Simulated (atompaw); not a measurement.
**Building the PAW (atompaw) potential for titanium (PBEsol, scalar-relativistic).**

* Element: Ti
* Generator: atompaw 4.2.0.5
* Type: PAW
* Functional: PBEsol
* Relativity: scalar-relativistic
* Frozen core: [Ar]
* Valence charge: 4
* Reference configuration: 3d2 4s0 4p0 (charge +2)
* Partial waves: 4s (bound, empty): rc 2.95 bohr; 4s channel at -0.75 Ry: rc 2.20 bohr; 4p (bound, empty): rc 2.95 bohr; 4p channel at 1.2 Ry: rc 2.95 bohr; 3d (bound): rc 1.90 bohr; 3d channel at -0.65 Ry: rc 2.95 bohr
* Local potential: troulliermartins scheme with l = 3 at 0 Ry, radius 1.95 bohr
* Core correction: smooth core density matched at 2.25 bohr
* Augmentation charge: besselshape compensation charge, radius 2.45 bohr; PAW radius 2.95 bohr; waves and projectors: custom rrkj vanderbiltortho

All-electron outer shells of the reference configuration (PBEsol, scalar-relativistic, ld1.x):

| shell | level (eV) | outermost node (bohr) | outermost maximum (bohr) |
| --- | --- | --- | --- |
| 3p | -54.64 | 0.37 | 0.90 |
| 3d | -19.62 | – | 0.97 |
| 4s | -16.65 | 1.23 | 2.58 |
| 4p | -12.19 | 1.35 | 3.07 |

**Question.** Estimate the cutoffs (Ry, on a coarse ladder) from which the occupation-weighted sum of valence levels, in a spherical-Bessel basis at the reference potential, stays within 10 and 1 mRy of its value at 400 Ry.

**Answer.** 25 Ry and 35 Ry.

**Question.** What does a ghost test show?

**Answer.** Ghost state, extra bound levels that the all-electron valence spectrum of the same l lacks: s at -76.8 eV. A true bound ghost makes a file unfit for plane-wave use.

**Question.** Is the overlap operator S = 1 + Σ q|β⟩⟨β| positive definite (Bessel basis up to 400 Ry)?

**Answer.** Barely: its lowest eigenvalue is 0.011 (s channel).

Timing: the atompaw run behind this took 1.8 s of wall time on one thread (processor not recorded).
